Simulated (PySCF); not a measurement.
Constitutional and geometric isomers with formula C5H8. Gas-phase values, no solvent. One relaxed conformer stands for each flexible species; it need not be the lowest. Strings in code marks are SMILES.

Level of theory: PBE-D3(BJ)/def2-TZVP // B3LYP-D3(BJ)/def2-TZVP in PySCF. All candidates: neutral, multiplicity 1. 

```yaml
LUMO: -0.84 eV
HOMO: -6.25 eV
HOMO–LUMO gap: 5.41 eV
```

Q: Name which member has these values.
(A) `C=C=C(C)C`
(B) `CC1(C)C=C1`
(C) `CCC1C=C1` (C–C–C–C torsion 147°)
(D) `C=C1C[C@@H]1C`

A: D, `C=C1C[C@@H]1C`. The others give `CCC1C=C1` (C–C–C–C torsion 147°): -0.97 eV, -6.03 eV, 5.06 eV; `CC1(C)C=C1`: -0.92 eV, -6.07 eV, 5.15 eV; `C=C=C(C)C`: -0.46 eV, -5.75 eV, 5.29 eV
